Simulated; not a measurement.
Compare A (`C[SiH2][SiH2][SiH2]F`) with its isomer B (`FC([SiH3])[SiH2][SiH3]`).

Isolated molecules relaxed with PBE0-D4/def2-TZVP; ΔE leaves out vibrations. CCSD(T)/CBS is the MP2 limit (def2-TZVPP, def2-QZVPP) plus CCSD(T) − MP2 in def2-TZVPP, frozen cores. Functionals use def2-TZVPP. B3LYP here is the variant with VWN-RPA as its local correlation; programs differ in this. One conformer a species, not always the lowest.

A:

```xyz
14

C    -0.723    1.185    1.667
Si   -1.424   -0.181    0.593
Si   -0.272   -0.286   -1.444
Si    1.978   -0.771   -1.016
F     2.486    0.183    0.180
H    -1.231    1.216    2.633
H    -0.846    2.157    1.185
H     0.344    1.026    1.841
H    -2.875    0.037    0.335
H    -1.278   -1.504    1.264
H    -0.368    1.010   -2.174
H    -0.806   -1.361   -2.328
H     2.143   -2.177   -0.559
H     2.873   -0.536   -2.179
```

B:

Z-matrix (Å, degrees):
```
C
Si 1 1.894
Si 1 1.903 2 115.4
F 1 1.408 2 108.8 3 122.4
H 1 1.098 2 108.5 3 -121.3
H 2 1.485 1 109.8 3 -59.4
H 2 1.485 1 110.0 3 180.0
H 2 1.487 1 108.1 3 60.1
Si 3 2.341 1 111.8 2 63.1
H 3 1.489 1 109.0 2 -175.1
H 3 1.490 1 107.2 2 -57.9
H 9 1.486 3 110.5 1 55.3
H 9 1.487 3 110.6 1 -65.5
H 9 1.488 3 109.1 1 175.1
```

(1) Which is lower in electronic energy at CCSD(T)/CBS, and by how much? (Best estimate.)

(2) Give E(B) − E(A) in kcal/mol with B3LYP, PBE0-D4, ωB97M-V, B2PLYP, CCSD/def2-TZVPP, r2SCAN-D4, B3LYP-D4. (Estimate.)

Largest T1 diagnostic: 0.013.

Answers

(1) Computed: A, by 62.0 kcal/mol.

(2) The program gave: B3LYP 60.3, PBE0-D4 61.3, ωB97M-V 59.4, B2PLYP 61.4, CCSD/def2-TZVPP 61.3, r2SCAN-D4 61.7, B3LYP-D4 59.7. None reverses the order clearly.

From PBE to PBE0 (25 % exact exchange), in def2-TZVPP and without D4, E(B) − E(A) moves by +1.6 kcal/mol.

Wall-clock times of runs on species here (14 atoms): PBE0-D4/def2-TZVPP single point (2 runs), 2.1 s each; B3LYP-D4/def2-TZVPP single point (2 runs), 2.1 to 2.4 s each; r2SCAN-D4/def2-TZVPP single point (2 runs), 2.9 to 3.6 s each; MP2/def2-QZVPP single point (2 runs), 3.9 to 7.5 s each; CCSD(T)/def2-TZVPP single point (2 runs), 5.5 to 7 s each; PBE0-D4/def2-TZVP relaxation (2 runs), 30 to 36 s each. They ran on one NVIDIA H100 GPU, with 2 threads of AMD EPYC 7R13. The hosts and some GPUs were shared, so the times are rough. The program was a development build.
